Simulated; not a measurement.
Nudged elastic band run: FH₃O₂Si

Input file:

```yaml
crystal:
  periodic: [false, false, false]
  atoms:
    - { symbol: Si, position_ang: [0.225737, -0.119219, 0.460665] }
    - { symbol: H, position_ang: [-0.04006, 0.319362, 1.85453] }
    - { symbol: O, position_ang: [1.868385, -0.204057, 0.289269] }
    - { symbol: H, position_ang: [2.178666, -0.686849, -0.497011] }
    - { symbol: F, position_ang: [-0.438364, 0.998531, -0.535475] }
    - { symbol: O, position_ang: [-0.424448, -1.59357, 0.04107] }
    - { symbol: H, position_ang: [-1.348718, -1.576299, -0.262049] }
basis:
  gaussian: { orbitals: def2-SVP }
hamiltonian:
  xc: pbe
neb:
  order_check: false
  images: 3
  f_tol: 0.05
  max_iterations: 60
  climbing: true
  final_atoms:
    - { symbol: Si, position_ang: [-0.70469003, 0.22967756, 0.26902209] }
    - { symbol: H, position_ang: [1.53446371, -0.18913457, 1.66796086] }
    - { symbol: O, position_ang: [1.42481401, 0.05823151, 0.72695032] }
    - { symbol: H, position_ang: [1.4149269, -0.80551629, 0.24118459] }
    - { symbol: F, position_ang: [-0.28812645, 1.17937959, -1.02125076] }
    - { symbol: O, position_ang: [-0.39874966, -1.31906114, -0.45885534] }
    - { symbol: H, position_ang: [-0.96144048, -2.01567765, -0.07401277] }
  initial_path:
    images:
      - { positions_ang: [[0.225737, -0.119219, 0.460665], [-0.04006, 0.319362, 1.85453], [1.868385, -0.204057, 0.289269], [2.178666, -0.686849, -0.497011], [-0.438364, 0.998531, -0.535475], [-0.424448, -1.59357, 0.04107], [-1.348718, -1.576299, -0.262049]] }
      - { positions_ang: [[0.10603495, -0.06331827, 0.23305033], [0.39701197, 0.16163195, 1.64353156], [1.83946348, -0.07881949, 0.37323599], [2.16785034, -0.7902267, -0.08400605], [-0.6220596, 1.13472966, -0.52138685], [-0.59327188, -1.49520946, -0.26301009], [-1.27383125, -1.73088869, -0.03041589]] }
      - { positions_ang: [[-0.01366711, -0.00741754, 0.00543566], [0.83408394, 0.0039019, 1.43253312], [1.81054196, 0.04641803, 0.45720297], [2.15703468, -0.8936044, 0.32899889], [-0.8057552, 1.27092833, -0.50729869], [-0.76209576, -1.39684893, -0.56709017], [-1.1989445, -1.88547839, 0.20121721]] }
      - { positions_ang: [[-0.35917857, 0.11113001, 0.13722888], [1.18427382, -0.09261634, 1.55024699], [1.61767798, 0.05232477, 0.59207665], [1.78598079, -0.84956035, 0.28509174], [-0.54694083, 1.22515396, -0.76427472], [-0.58042271, -1.35795504, -0.51297275], [-1.08019249, -1.95057802, 0.06360222]] }
      - { positions_ang: [[-0.70469003, 0.22967756, 0.26902209], [1.53446371, -0.18913457, 1.66796086], [1.42481401, 0.05823151, 0.72695032], [1.4149269, -0.80551629, 0.24118459], [-0.28812645, 1.17937959, -1.02125076], [-0.39874966, -1.31906114, -0.45885534], [-0.96144048, -2.01567765, -0.07401277]] }
```

Command:

```bash
$ dft run input.yaml --threads 1 --pin off --max-ram 2048MiB --backend cpu --events-out ev --progress --plain --runs-dir out
```

Output, in part (warnings, iteration lines, the closing report on the highest movable image, with atoms numbered from 0):

```
NEB end point (image 0): max|allowed force component| = 1.085e-2 eV/Å (the criterion of neb.relax_end_points is 1.000e-2)
NEB end point (image 4): max|allowed force component| = 1.704e-2 eV/Å (the criterion of neb.relax_end_points is 1.000e-2)
NEB iter   1: max|band force component| = 2.200e1 eV/Å  barrier→ = 4.0899 eV  barrier← = 2.1732 eV  Δτ_max = 0.1923 Å  (128 SCF iters)
NEB iter   2: max|band force component| = 4.675e0 eV/Å  barrier→ = 2.7827 eV  barrier← = 0.8660 eV  Δτ_max = 0.2000 Å  (98 SCF iters)
NEB iter   3: max|band force component| = 1.720e0 eV/Å  barrier→ = 2.5110 eV  barrier← = 0.5943 eV  Δτ_max = 0.1572 Å  (91 SCF iters)
NEB iter   4: max|band force component| = 1.042e0 eV/Å  barrier→ = 2.2230 eV  barrier← = 0.3064 eV  Δτ_max = 0.0786 Å  (94 SCF iters)
NEB iter   5: max|band force component| = 5.244e-1 eV/Å  barrier→ = 2.1776 eV  barrier← = 0.2609 eV  CI = image 3  Δτ_max = 0.1986 Å  (82 SCF iters)
NEB iter   6: max|band force component| = 1.583e0 eV/Å  barrier→ = 2.5947 eV  barrier← = 0.6780 eV  CI = image 3  Δτ_max = 0.1003 Å  (92 SCF iters)
NEB iter   7: max|band force component| = 1.353e0 eV/Å  barrier→ = 2.7611 eV  barrier← = 0.8445 eV  CI = image 3  Δτ_max = 0.1009 Å  (83 SCF iters)
NEB iter   8: max|band force component| = 7.358e-1 eV/Å  barrier→ = 2.9525 eV  barrier← = 1.0358 eV  CI = image 3  Δτ_max = 0.0978 Å  (84 SCF iters)
NEB iter   9: max|band force component| = 5.598e-1 eV/Å  barrier→ = 2.9967 eV  barrier← = 1.0801 eV  CI = image 3  Δτ_max = 0.0906 Å  (82 SCF iters)
NEB iter  10: max|band force component| = 3.125e-1 eV/Å  barrier→ = 2.9830 eV  barrier← = 1.0664 eV  CI = image 3  Δτ_max = 0.0976 Å  (82 SCF iters)
NEB iter  11: max|band force component| = 4.635e-1 eV/Å  barrier→ = 2.9724 eV  barrier← = 1.0557 eV  CI = image 3  Δτ_max = 0.0499 Å  (83 SCF iters)
NEB iter  12: max|band force component| = 3.087e-1 eV/Å  barrier→ = 2.9675 eV  barrier← = 1.0508 eV  CI = image 3  Δτ_max = 0.0130 Å  (83 SCF iters)
NEB iter  13: max|band force component| = 4.383e-2 eV/Å  barrier→ = 2.9672 eV  barrier← = 1.0505 eV  CI = image 3  Δτ_max = 0.0000 Å  (164 SCF iters)
Total energy: -14719.55686539 eV, -540.9337375290 hartree
Atom 0 at    -0.232996     0.046398     0.374589 Å, force    -0.002336     0.003820     0.010519 eV/Å
Atom 1 at     0.945074     0.124675     1.507533 Å, force    -0.000912    -0.004341    -0.000429 eV/Å
Atom 2 at     1.648165     0.015715     0.391953 Å, force    -0.006460    -0.006388    -0.011664 eV/Å
Atom 3 at     1.920290    -0.929235     0.322922 Å, force     0.001224     0.007904     0.007046 eV/Å
Atom 4 at    -0.523143     1.230486    -0.725878 Å, force     0.001281    -0.000252    -0.000302 eV/Å
Atom 5 at    -0.475371    -1.427682    -0.406355 Å, force     0.011408    -0.011217    -0.009674 eV/Å
Atom 6 at    -1.260821    -1.922457    -0.113766 Å, force    -0.004205     0.010475     0.004504 eV/Å
Dipole moment:    -0.021512    -0.557746     0.298578 e Å
```

The run converged. Neighbouring images differ by up to 2.1 eV, so the band resolves the path poorly. Another band between the same ends (5 images) ends at a top of the same energy, where a vibrational analysis finds 1 clearly imaginary mode. So few images can step over the top or miss a turn of the path. The orbitals stay closed-shell, which can raise the energy where a bond breaks towards radicals; this wasn't checked here.

Final band (atoms are numbered from 1 in the order of the input):

```json
{"image": "0", "path coordinate (Å)": "0.00", "energy (kJ/mol)": "0.0", "Si1–H2 (Å)": "1.49", "Si1–O3 (Å)": "1.65", "H2–O3 (Å)": "2.52"}
{"image": "1", "path coordinate (Å)": "0.75", "energy (kJ/mol)": "6.1", "Si1–H2 (Å)": "1.49", "Si1–O3 (Å)": "1.65", "H2–O3 (Å)": "2.59"}
{"image": "2", "path coordinate (Å)": "1.49", "energy (kJ/mol)": "87.5", "Si1–H2 (Å)": "1.49", "Si1–O3 (Å)": "1.67", "H2–O3 (Å)": "2.11"}
{"image": "3", "path coordinate (Å)": "2.24", "energy (kJ/mol)": "286.3", "Si1–H2 (Å)": "1.64", "Si1–O3 (Å)": "1.88", "H2–O3 (Å)": "1.32"}
{"image": "4", "path coordinate (Å)": "3.43", "energy (kJ/mol)": "184.9", "Si1–H2 (Å)": "2.67", "Si1–O3 (Å)": "2.18", "H2–O3 (Å)": "0.98"}
```

Time of the run: 73 s on 1 thread of Arm Neoverse V1 (shared host), peak memory 0.13 GiB.
